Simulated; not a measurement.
A small benchmark: atomisation enthalpy at 298 K

10 molecules with oxygen; the atomisation enthalpy at 298 K in kJ/mol, computed less measured. Shapes, held fixed at every level: PBE0-D4/def2-TZVP. Flexible molecules stand in one conformer, not always the lowest. Thermal terms are harmonic and unscaled (PBE0-D4/def2-TZVP); the spin-orbit lowering of the free atoms is taken from their spectra. Programs: an electronic-structure code. Measured values: Active Thermochemical Tables, CRC Handbook of Chemistry and Physics.

Levels: A = r2SCAN-D4/def2-TZVPP; B = MP2/def2-SVP; C = CCSD(T)/CBS estimate.

```json
{"molecule": "N2O (nitrous oxide)", "from tabulated heats": "1112", "A": "+18", "B": "-29", "C": "-10"}
{"molecule": "CHFO (SMILES O=CF)", "from tabulated heats": "1646", "A": "+9", "B": "-20", "C": "-5"}
{"molecule": "H3NO (hydroxylamine)", "from tabulated heats": "1419", "A": "-17", "B": "-133", "C": "+2"}
{"molecule": "C3H2O3 (vinylene carbonate)", "from tabulated heats": "3753", "A": "+19", "B": "-77", "C": "-38"}
{"molecule": "C2H6O3S (dimethyl sulfite)", "from tabulated heats": "4250", "A": "+11", "B": "-331", "C": "-14"}
{"molecule": "C3H8O (SMILES CCCO)", "from tabulated heats": "4399", "A": "-4", "B": "-178", "C": "-3"}
{"molecule": "C4H6O3 (propylene carbonate)", "from tabulated heats": "5506", "A": "+4", "B": "-162", "C": "-43"}
{"molecule": "C4H8O (isobutyraldehyde)", "from tabulated heats": "5076", "A": "+5", "B": "-156", "C": "-13"}
{"molecule": "C5H8O (cyclopentanone)", "from tabulated heats": "5770", "A": "+22", "B": "-147", "C": "-14"}
{"molecule": "C5H8O2 (methyl crotonate)", "from tabulated heats": "6169", "A": "+28", "B": "-168", "C": "-19"}
```

(1) Which level does best on this set, which worst, and which err to one side?

Answers

(1) 
```json
{"level": "r2SCAN-D4/def2-TZVPP", "kind": "meta-GGA", "mean error": "+9.5", "mean absolute error": "13.7", "worst case": "C5H8O2"}
{"level": "MP2/def2-SVP", "kind": "perturbation theory", "mean error": "-140.1", "mean absolute error": "140.1", "worst case": "C2H6O3S"}
{"level": "CCSD(T)/CBS estimate", "kind": "coupled cluster or CI", "mean error": "-15.7", "mean absolute error": "16.1", "worst case": "C4H6O3"}
```

On this set r2SCAN-D4/def2-TZVPP has the smallest mean absolute error and MP2/def2-SVP the largest. r2SCAN-D4/def2-TZVPP is too high in 8 of 10; MP2/def2-SVP is too low in 10 of 10; CCSD(T)/CBS estimate is too low in 9 of 10. The CCSD(T) estimate runs low because cores are frozen (4 to 5 kJ/mol a carbon) and zero-point terms are unscaled, so a functional's lead of this size is partly cancellation. Heats of the atoms come from ATcT where it has them. The levels differ in basis as well as in method. The tabulated value of C4H6O3 is in doubt (older tables, estimates, or at odds with other calculations) and kept here. Over the 9 molecules whose values aren't doubted the mean absolute errors are A 14.8; B 137.7; C 13.1. The smallest two are near a tie. Correlated wave functions converge slowly with the basis. The CBS estimate extrapolates MP2 from def2-TZVPP and def2-QZVPP and adds CCSD(T) − MP2 in the triple-zeta set, cores frozen. The set is small.

Wall time of the runs with 3 to 15 atoms in the input, where recorded: r2SCAN-D4/def2-TZVPP single point (10 runs), 0.9 to 6.5 s each on 2 to 4 threads, plus one NVIDIA H100 GPU for 2 of the runs; CCSD(T)/def2-SVP single point (10 runs), 0.3 to 13 s each on 2 to 4 threads, plus one NVIDIA H100 GPU for 2 of the runs; PBE0-D4/def2-TZVP vibrational analysis (10 runs), 5.5 s to 4.4 min each on 2 to 4 threads, plus one NVIDIA H100 GPU for 2 of the runs. They ran on 2 to 4 threads of various AMD EPYC, Arm Neoverse and Intel Xeon processors (where recorded), plus one NVIDIA H100 GPU for 6 of the runs. Launch command of the longest: `dft run in.yaml --threads 4 --pin off --events-out ev --progress --plain --max-ram 10444MiB`. The times give a sense of scale, and aren't a controlled comparison. Some hosts and some GPUs were shared with other jobs. The program was a development build.
